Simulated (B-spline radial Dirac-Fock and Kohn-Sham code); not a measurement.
# Scattering functions of Bk⁵⁵⁺

System: the Bk⁵⁵⁺ ion, configuration [Kr] 4d6.

Calculated with a radial atomic solver, using Dirac-Fock densities. f₀ is the Fourier transform of the spherical electron density, S the Waller-Hartree incoherent function, and s = sin θ/λ.

```csv
s (Å⁻¹),f₀,S
0,42.000,0.000
0.05,41.969,0.027
0.07,41.939,0.053
0.08,41.920,0.069
0.1,41.875,0.108
0.13,41.790,0.181
0.16,41.682,0.274
0.2,41.505,0.425
0.25,41.231,0.659
0.32,40.752,1.063
0.4,40.077,1.626
0.49,39.170,2.368
0.62,37.621,3.601
0.77,35.564,5.176
0.96,32.711,7.267
1.2,29.017,9.865
1.5,24.741,12.872
1.88,20.389,16.245
2.35,16.698,19.789
2.93,13.745,23.227
3.66,10.920,26.436
4.57,8.072,29.482
5.71,5.903,32.380
```

f₀ starts at the number of electrons, 42, and has fallen to half at s ≈ 1.83 Å⁻¹. The sum of ⟨r²⟩ over the electrons is 1.695 bohr².
